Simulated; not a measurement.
Start from `C[Se][In]([F])[F]` and change one element to get `C[Se]B(F)F`.

PBE0-D4/def2-TZVP geometries, multiplicity 1. Each molecule was computed in one conformer, which needn't be the lowest.

Elements past krypton have def2 core potentials. Scalar relativity is left out up to krypton.

```csv
property,`C[Se][In]([F])[F]`
LUMO energy (PBE0/def2-TZVPP) / eV,-2.45
"ideal-gas entropy at 298 K and 1 bar (rigid rotor, harmonic PBE0-D4/def2-TZVP) / J/(mol·K)",407
LUMO energy (PBE/def2-TZVPP) / eV,-3.30
LUMO energy (ωB97M-V/def2-TZVPP) / eV,-0.57
HOMO energy (B3LYP/def2-TZVPP) / eV,-7.35
HOMO energy (PBE0/def2-TZVPP) / eV,-7.56
```

(1) What does the change do to each property? (Best estimate.)

Results:

(1) The program gave:
```tsv
property	`C[Se]B(F)F`	shift
LUMO energy (PBE0/def2-TZVPP) / eV	0.00	2.45
ideal-gas entropy at 298 K and 1 bar (rigid rotor, harmonic PBE0-D4/def2-TZVP) / J/(mol·K)	346	-61
LUMO energy (PBE/def2-TZVPP) / eV	-0.89	2.41
LUMO energy (ωB97M-V/def2-TZVPP) / eV	1.73	2.30
HOMO energy (B3LYP/def2-TZVPP) / eV	-7.06	0.29
HOMO energy (PBE0/def2-TZVPP) / eV	-7.29	0.27
```

With PBE0 the HOMO rises by 0.27 eV and the LUMO rises by 2.45 eV, so the gap widens by about 2.18 eV. PBE moves the HOMO by 0.28 eV and ωB97M-V by 0.27 eV. Modes under 60 cm⁻¹, often nearly free rotors, make the harmonic entropy too high.

B3LYP here is the variant with VWN-RPA as its local correlation; programs differ in this.

Spin–orbit coupling is left out; it splits and shifts lone-pair levels of the heavy atoms by tenths of an eV.

Positive LUMOs are unbound, so they and the gaps depend on the basis.

Wall-clock times of runs on species here (8 atoms): PBE0-D4/def2-TZVPP single point (2 runs), 2.3 to 3.1 s each; B97M-V/def2-TZVPP single point (2 runs), 7.5 to 9.5 s each; wB97M-V/def2-TZVPP single point (2 runs), 9 to 12 s each; PBE0-D4/def2-TZVP relaxation (2 runs), 24 to 72 s each; PBE0-D4/def2-TZVP vibrational analysis (2 runs), 1.8 to 2.2 min each. They ran on 4 threads of Arm Neoverse V1 or Arm Neoverse V2. The hosts were shared with other jobs. The program was a development build.
